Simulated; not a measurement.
`N=C[SiH](N)N` and `CN[SiH](N)N` differ in one atom or group.

PBE0-D4/def2-TZVP geometries, multiplicity 1. Each molecule was computed in one conformer, which needn't be the lowest.

```json
{"property": "HOMO energy (ωB97M-V/def2-TZVPP) / eV", "`N=C[SiH](N)N`": "-9.14"}
{"property": "LUMO energy (B3LYP/def2-TZVPP) / eV", "`N=C[SiH](N)N`": "-0.93"}
{"property": "size of the dipole moment (PBE/def2-TZVPP) / D", "`N=C[SiH](N)N`": "1.43"}
{"property": "HOMO–LUMO gap (PBE0/def2-TZVPP) / eV", "`N=C[SiH](N)N`": "6.14"}
{"property": "HOMO energy (PBE/def2-TZVPP) / eV", "`N=C[SiH](N)N`": "-5.43"}
{"property": "LUMO energy (PBE/def2-TZVPP) / eV", "`N=C[SiH](N)N`": "-1.77"}
```

(1) What does the change do to each property? (Estimate.)

Results:

(1) Computed: 
```csv
property,`CN[SiH](N)N`,shift
HOMO energy (ωB97M-V/def2-TZVPP) / eV,-8.87,0.27
LUMO energy (B3LYP/def2-TZVPP) / eV,0.75,1.68
size of the dipole moment (PBE/def2-TZVPP) / D,1.38,-0.05
HOMO–LUMO gap (PBE0/def2-TZVPP) / eV,7.61,1.47
HOMO energy (PBE/def2-TZVPP) / eV,-5.15,0.28
LUMO energy (PBE/def2-TZVPP) / eV,0.29,2.06
```

With PBE0 the HOMO rises by 0.31 eV and the LUMO rises by 1.78 eV, so the gap widens by about 1.47 eV. PBE moves the HOMO by 0.28 eV and ωB97M-V by 0.27 eV. Dipoles are sizes alone; their direction can turn.

B3LYP here is the variant with VWN-RPA as its local correlation; programs differ in this.

Positive LUMOs are unbound, so they and the gaps depend on the basis.

Wall times of runs on species here (12 to 14 atoms): PBE0-D4/def2-TZVPP single point (2 runs), 3.1 to 3.5 s each; wB97M-V/def2-TZVPP single point (2 runs), 12 to 14 s each; PBE0-D4/def2-TZVP relaxation (2 runs), 34 to 55 s each. They ran on 4 threads of Arm Neoverse V1. The hosts were shared, and the program was a development build.
